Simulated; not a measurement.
Species: Am II. Configuration: [Rn] 5f7 7s1. Method: Dirac Kohn-Sham, PBE, spin-unpolarised, spherical densities, finite nucleus; open shells fill j = l - 1/2 first; Fermi nuclear charge, rms radius 5.9048 fm; computed with a radial shooting solver on a logarithmic mesh with Libxc functionals.

Normalised radial functions P(r) = r R(r) (large component), r in bohr:

r	6p3/2	5f5/2	7s1/2
0.002216	0.0055	0.0000	0.0374
0.003051	0.0096	0.0000	0.0422
0.004202	0.0166	0.0000	0.0451
0.00574	0.0276	0.0000	0.0444
0.007905	0.0451	0.0001	0.0377
0.01089	0.0706	0.0002	0.0223
0.01499	0.1038	0.0007	-0.0029
0.02048	0.1379	0.0021	-0.0338
0.0282	0.1590	0.0059	-0.0612
0.03884	0.1385	0.0162	-0.0645
0.05349	0.0484	0.0412	-0.0251
0.07366	-0.1008	0.0952	0.0480
0.1006	-0.2128	0.1908	0.0945
0.1386	-0.1468	0.3292	0.0422
0.1908	0.1214	0.4500	-0.0869
0.2628	0.3063	0.4297	-0.1192
0.3591	0.0890	0.1689	0.0399
0.4945	-0.3530	-0.3026	0.1862
0.6809	-0.3844	-0.7495	0.0435
0.9377	0.1775	-0.9265	-0.2369
1.291	0.7546	-0.8127	-0.2476
1.764	0.8482	-0.5702	0.0793
2.43	0.5515	-0.3287	0.4644
3.346	0.2225	-0.1590	0.6019
4.608	0.0525	-0.0622	0.4511
6.295	0.0066	-0.0183	0.2085
8.669	0.0003	-0.0032	0.0510
11.94	0.0000	-0.0003	0.0056

6p3/2: eigenvalue -26.536 eV, 4 radial nodes at r = 0.0598, 0.168, 0.383, 0.863 bohr, <r> = 1.82 bohr, 90 % of the charge inside 2.65 bohr. 5f5/2: eigenvalue -9.025 eV, 1 radial node at r = 0.407 bohr, <r> = 1.33 bohr, 90 % of the charge inside 2.19 bohr. 7s1/2: eigenvalue -8.999 eV, 6 radial nodes at r = 0.0145, 0.0602, 0.155, 0.338, 0.714, 1.66 bohr, <r> = 3.74 bohr, 90 % of the charge inside 5.41 bohr.

Cost: the run behind this took 0.21 s of wall time on one thread (processor not recorded).
